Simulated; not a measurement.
Reactions of `C[SiH2][S][GaH2]`.

Computed with an electronic-structure code on PBE0-D4/def2-TZVP structures; ΔE is electronic, products minus reactants. CCSD(T)/CBS is the MP2 limit (def2-TZVPP, def2-QZVPP) plus CCSD(T) − MP2 in def2-TZVPP, frozen cores. This one scheme is used for every species. Functionals use def2-TZVPP. def2 core potentials past Kr. For Ga, Sn, Te outer-core shells are correlated without core-valence functions, which leaves a few kJ/mol of doubt a bond. Scalar relativity is left out up to krypton. One conformer a species, not always the lowest.

| reaction | CCSD(T)/CBS(def2) (kJ/mol) |
| --- | --- |
| `C[SiH2][S][GaH2]` + `[SiH3][TeH]` → `C[SiH2][Te][SiH3]` + `[SH][GaH2]` | ? |
| `C[SiH2][S][GaH2]` + `C[SiH](S)Cl` → `C[SiH2]S[SiH](C)Cl` + `[SH][GaH2]` | ? |
| `C[SiH2][S][GaH2]` + `C=C(O)F` → `C=C(F)O[SiH2]C` + `[SH][GaH2]` | -28 |
| `C[SiH2][S][GaH2]` + `BN[SiH](C)C` → `BN([SiH2]C)[SiH](C)C` + `[SH][GaH2]` | 17 |
| `C[SiH2][S][GaH2]` + `[NH2][SnH3]` → `C[SiH2][NH][SnH3]` + `[SH][GaH2]` | 2 |
| `C[SiH2][S][GaH2]` + H₂ → `C[SiH3]` + `[SH][GaH2]` | 48 |

Task: Fill in the missing values. (An estimate is asked.)

Result: the program gave: `C[SiH2][S][GaH2]` + `[SiH3][TeH]` → `C[SiH2][Te][SiH3]` + `[SH][GaH2]`: -4.2 kJ/mol; `C[SiH2][S][GaH2]` + `C[SiH](S)Cl` → `C[SiH2]S[SiH](C)Cl` + `[SH][GaH2]`: -5.4 kJ/mol.

Largest T1 diagnostic: 0.013, for `[SH][GaH2]`.

Wall times of runs on species here (2 to 15 atoms): CCSD(T)/def2-QZVPP single point, 0.15 s on 2 threads; PBE0-D4/def2-TZVP vibrational analysis (10 runs), 0.15 s to 3.4 min each on 2 to 4 threads, plus one NVIDIA H100 GPU for one of the runs. They ran on AMD EPYC 7R13 or Arm Neoverse V2 (where recorded). Some hosts and some GPUs were shared, and the program was a development build.
